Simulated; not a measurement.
The numbers below are computed, except where a source is named.
All-electron atom: Ra6+ in [Hg] 6p2. Code: a radial shooting solver on a logarithmic mesh with Libxc functionals. Model: scalar-relativistic Kohn-Sham, BLYP, spin-polarised, spherical densities, finite nucleus; open shells are filled with parallel spins first (spin-orbit coupling, left out, can overturn this in heavy ions); Fermi nuclear charge, rms radius 5.7211 fm.

Normalised radial functions P(r) = r R(r), r in bohr:

```
   r/bohr * 5d up, o 6s down (the largest magnitude, 1.17, reaches the edge; | marks zero, & curves that meet)
 0.002461                             * o
 0.002842                             * o
 0.003309                             *  o
 0.003821                             *  o
 0.004413                             *  o
 0.005138                             *  o
 0.005934                             *  o
 0.006853                             *  o
 0.007914                             *  o
 0.009213                             * o
  0.01064                             * o
  0.01229                             * o
  0.01431                             *o
  0.01652                             o*
  0.01908                            o|*
  0.02221                           o |*
  0.02565                          o  | *
  0.02963                         o   | *
  0.03421                         o   |  *
  0.03983                         o   |   *
    0.046                         o   |    *
  0.05312                          o  |      *
  0.06185                            o|       *
  0.07142                             |o       *
  0.08249                             |  o      *
  0.09603                             |    o    *
   0.1109                             |     o  *
   0.1281                             |     o*
   0.1479                             |   &
   0.1722                            *o
   0.1989                       * o   |
   0.2297                  *   o      |
   0.2674               *    o        |
   0.3088               *      o      |
   0.3566                 *        o  |
   0.4151                       *     |  o
   0.4794                             | *      o
   0.5537                             |          *o
   0.6395                             |           o      *
   0.7444                             |      o                 *
   0.8597                             o                          *
   0.9929                    o        |                         *
    1.156            o                |                     *
    1.335       o                     |                *
    1.542       o                     |           *
    1.795         o                   |      *
    2.073              o              |   *
    2.394                   o         | *
    2.765                       o     |*
    3.218                          o  *
    3.717                            o*
    4.293                             &
    4.997                             &
    5.771                             &
```

5d up: eigenvalue -133.45 eV, 2 radial nodes at r = 0.166, 0.460 bohr, <r> = 0.985 bohr, 90 % of the charge inside 1.44 bohr. 6s down: eigenvalue -93.749 eV, 5 radial nodes at r = 0.0166, 0.0678, 0.174, 0.386, 0.853 bohr, <r> = 1.57 bohr, 90 % of the charge inside 2.21 bohr.

The run behind this took 0.44 s of wall time on one thread of Intel Xeon Platinum 8259CL. The host was shared, so the time is rough.
